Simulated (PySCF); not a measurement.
A GIAO shielding run with PySCF (density fitting, scalar relativity only through the core potential, gas phase) on In(OMe)3 (C[O][In]([O]C)[O]C, C3H9InO3):

```
$ OMP_NUM_THREADS=1 python probes_run.py task.json out

{"job": {"kind": "nmr", "xc": "B3LYP", "basis": {"default": "pcSseg-1", "In": "def2-TZVP"}, "pop": false}, "charge": 0, "multiplicity": 1}
In     0.001745    -0.042282    -0.039292
O      1.709696    -0.503146     0.870768
C      2.815624     0.354625     0.885929
H      3.017637     0.843994    -0.085872
H      3.713561    -0.233043     1.147497
H      2.719759     1.156729     1.643320
O     -0.078997     1.590580    -1.172931
C     -1.243863     2.020039    -1.817170
H     -0.984634     2.862336    -2.482965
H     -2.017295     2.387599    -1.114992
H     -1.716941     1.241275    -2.445779
O     -1.569021    -1.254968     0.110852
C     -1.581292    -2.367245     0.961173
H     -0.726848    -3.053526     0.806309
H     -2.502367    -2.944424     0.765851
H     -1.591123    -2.092495     2.033730
```

Hardware: 1 thread of an Intel Xeon, shared host.

Problem. How large is the calculation?

Solution. 72 electrons, 197 basis functions and 999 auxiliary functions.

Problem. How long does it take, and how much memory does it need?

Solution. 73 s of wall time, with 14 SCF cycles and 5 response iterations; peak memory 1.1 GiB. Times on a shared host scatter by some tens of per cent.

Problem. And these other runs on the same molecule and hardware: GIAO shielding at PBE0/pcSseg-1 (def2-TZVP on In)?

Solution. PBE0/pcSseg-1 (def2-TZVP on In): 197 functions, 110 s.
